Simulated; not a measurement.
Results of a calculation; reference values are marked as such.
Es2+, 97 electrons, occupied as [Rn] 5f10.5 7p0.5 (fractional occupations, a model configuration). Code: a radial shooting solver on a logarithmic mesh with Libxc functionals. Model: scalar-relativistic Kohn-Sham, PBEsol, spin-polarised, spherical densities, finite nucleus; open shells are filled with parallel spins first (spin-orbit coupling, left out, can overturn this in heavy ions); Fermi nuclear charge, rms radius 5.85 fm (estimated from 0.836 A^(1/3) + 0.57 fm).

Normalised radial functions P(r) = r R(r), r in bohr:

```
   r/bohr * 6s down, o 7s up, + 7p up (the largest magnitude, 0.984, reaches the edge; | marks zero, & curves that meet)
0.0008236                             +o*
 0.001134                             +o *
 0.001562                             +o *
 0.002168                             +o *
 0.002986                             +o  *
 0.004112                             +o  *
 0.005709                             +o  *
 0.007861                             |& *
  0.01091                             |&
  0.01503                            *o+
   0.0207                         *  o| +
  0.02873                       *   o | +
  0.03957                        *  o |+
  0.05493                             &
  0.07564                           + | o   *
   0.1042                           + |  o    *
   0.1446                            +&
   0.1991                   *     o   | +
   0.2742                      *   o  |  +
   0.3807                           + |   o     *
   0.5243                        +    |    o         *
   0.7278                       *  o +|
    1.002  *                 o        |     +
     1.38  *                       o  |      +
    1.916               *             +         o
    2.639                   +     *   |                 o
    3.634             +              *|              o
    5.044                +            *      o
    6.946                       +     * o
    9.643                            +&
    13.28                             &
```

6s down: eigenvalue -75.155 eV, 5 radial nodes at r = 0.0134, 0.0561, 0.145, 0.316, 0.675 bohr, <r> = 1.27 bohr, 90 % of the charge inside 1.81 bohr. 7s up (empty): eigenvalue -17.173 eV, 6 radial nodes at r = 0.0134, 0.0561, 0.144, 0.314, 0.657, 1.50 bohr, <r> = 3.19 bohr, 90 % of the charge inside 4.57 bohr. 7p up: eigenvalue -11.401 eV, 5 radial nodes at r = 0.0539, 0.153, 0.346, 0.757, 1.91 bohr, <r> = 4.21 bohr, 90 % of the charge inside 5.99 bohr.

Time and hardware: the calculation behind this took 0.48 s on one thread (processor not recorded).
